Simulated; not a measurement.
Values are calculated unless marked as measured or tabulated.
Species: Pr III. Configuration: [Kr] 4d10 4f3 5s1 5p6 5f1 (not the ground configuration).

Level of theory: scalar-relativistic Kohn-Sham, BLYP, spin-polarised, spherical densities, finite nucleus; open shells are filled with parallel spins first (spin-orbit coupling, left out, can overturn this in heavy ions); Fermi nuclear charge, rms radius 4.8919 fm (a radial shooting solver on a logarithmic mesh with Libxc functionals).

Energy parts (hartree):
part                       energy
total                  -9235.2700
kinetic                 9807.9596
electron-nucleus      -22361.5433
Hartree                 3534.2559
exchange-correlation    -215.9422

Orbitals (lengths in bohr, moments of r in powers of bohr; r(max) is where P^2 peaks):
orbital  occ.  eigenvalue (hartree)   r(max)   <1/r>
1s up       1             -1537.567  0.01541   64.68
1s down     1             -1537.563  0.01541   64.68
2s up       1             -248.0143  0.08725   14.93
2s down     1             -248.0119  0.08725   14.93
2p up       3             -222.0278  0.07026   14.11
2p down     3             -222.0255  0.07026   14.11
3s up       1             -54.10603   0.2491   5.429
3s down     1             -54.07481   0.2491   5.431
3p up       3             -45.87450   0.2439   5.136
3p down     3             -45.84336   0.2438   5.139
3d up       5             -34.30797   0.2005   4.874
3d down     5             -34.28323   0.2004   4.876
4s up       1             -11.39848   0.5790   2.266
4s down     1             -11.31088   0.5788   2.267
4p up       3              -8.71062   0.6045   2.088
4p down     3              -8.62196   0.6043   2.089
4d up       5              -4.86662   0.6359   1.819
4d down     5              -4.77539   0.6354   1.821
5s up       1              -2.20801    1.340  0.8975
5s down     0              -2.12290    1.346  0.8876
5p up       3              -1.53054    1.504  0.7731
5p down     3              -1.46017    1.519  0.7588
4f up       3              -0.83412   0.6904   1.244
4f down     0              -0.74438   0.6896   1.229
5f up       1              -0.23022    5.036  0.2228

The highest occupied level is 5f up at -6.265 eV. The configuration is held as typed, so some empty levels lie below it. The spin density at the nucleus is 190.3 e/bohr^3 (1s 0.7, 2s 0.0, 3s -3.9, 4s -0.5, 5s 193.9).

Time and hardware: the calculation behind this took 0.2 s of wall time on one thread (processor not recorded).
